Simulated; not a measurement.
Te III, 50 electrons, occupied as [Kr] 4d10 5s2 5p2 (the NIST ground configuration).

Calculated with a radial shooting solver on a logarithmic mesh with Libxc functionals: scalar-relativistic Kohn-Sham, r2SCAN, spin-polarised, spherical densities, finite nucleus; open shells are filled with parallel spins first (spin-orbit coupling, left out, can overturn this in heavy ions); meta-GGA in the generalised Kohn-Sham scheme; Fermi nuclear charge, rms radius 4.7423 fm.

Energy parts (eV):
part                       energy
total                 -184879.620
kinetic                193708.581
electron-nucleus      -446247.759
Hartree                 72437.021
exchange-correlation    -4777.463

Orbitals (lengths in bohr, moments of r in powers of bohr; r(max) is where P^2 peaks; r(90%) holds 90 % of the orbital's charge):
orbital  occ.  eigenvalue (eV)  r(90%)   r(max)      <r>   <1/r>
1s up       1        -31704.29  0.0500  0.01794  0.02782   55.57
1s down     1        -31704.18  0.0500  0.01794  0.02782   55.57
2s up       1        -4894.917   0.185   0.1013   0.1198   12.73
2s down     1        -4894.908   0.185   0.1013   0.1198   12.73
2p up       3        -4393.091   0.171  0.08125   0.1048   12.18
2p down     3        -4393.025   0.171  0.08125   0.1048   12.18
3s up       1        -996.3252   0.472   0.2922   0.3214   4.560
3s down     1        -996.2718   0.472   0.2922   0.3214   4.560
3p up       3        -832.0873   0.480   0.2860   0.3198   4.331
3p down     3        -832.0136   0.480   0.2860   0.3198   4.330
3d up       5        -584.1780   0.466   0.2382   0.2968   4.087
3d down     5        -584.1017   0.466   0.2383   0.2968   4.087
4s up       1        -188.0204    1.10   0.7016   0.7657   1.815
4s down     1        -187.8411    1.11   0.7019   0.7661   1.813
4p up       3        -136.8695    1.20   0.7381   0.8216   1.659
4p down     3        -136.7133    1.20   0.7385   0.8215   1.658
4d up       5         -62.0945    1.49   0.8100   0.9703   1.369
4d down     5         -61.8252    1.47   0.8101   0.9646   1.374
5s up       1         -34.1632    2.88    1.771    1.996  0.6475
5s down     1         -31.7195    2.85    1.751    1.970  0.6603
5p up       2         -23.4163    3.38    2.047    2.325  0.5484
5p down     0         -20.6578    3.30    2.028    2.282  0.5605

The highest occupied level is 5p up at -23.416 eV. For comparison, the ionisation energy in NIST's Atomic Spectra Database is 27.84 eV (measured). In exact Kohn-Sham theory the highest level is minus the ionisation energy, but local and semilocal functionals leave it too shallow, through self-interaction and a potential that decays too fast; potentials with the right tail come closer.

Time and hardware: the calculation behind this took 0.26 s of wall time on one thread (processor not recorded).
